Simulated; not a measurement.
The numbers below are computed, except where a source is named.
Se V, configuration [Ar] 3d9 4s2 5s1 (not the ground configuration). Code: a radial shooting solver on a logarithmic mesh with Libxc functionals. Model: Dirac Kohn-Sham, RPBE, spin-unpolarised, spherical densities, point nucleus; open shells fill j = l - 1/2 first.

Radial electron density D(r) = 4 pi r^2 rho(r):

r (bohr)  D(r) (e/bohr)
0.002958          2.872
0.003914          4.629
0.005179          7.307
0.006853          11.22
0.009067          16.61
0.012             23.43
0.01587           31.04
0.021             37.94
0.02779           41.93
0.03677           41.35
0.04865           37.23
0.06437           34.39
0.08517           38.07
0.1127            46.53
0.1491            49.19
0.1973            39.37
0.261             27.51
0.3454            27.47
0.457             32.25
0.6046            26.72
0.8               14.14
1.059             5.818
1.401             2.733
1.853             1.172
2.452            0.5602
3.244            0.4915
4.293            0.1959
5.68            0.02401
7.515         0.0006260

D(r) has 3 maxima, at r = 0.0308, 0.139, 0.468 bohr, and minima at 0.0649, 0.299 bohr, inside which lie 2.10, 11.01 electrons.

The calculation behind this took 0.19 s of wall time on one thread (processor not recorded).
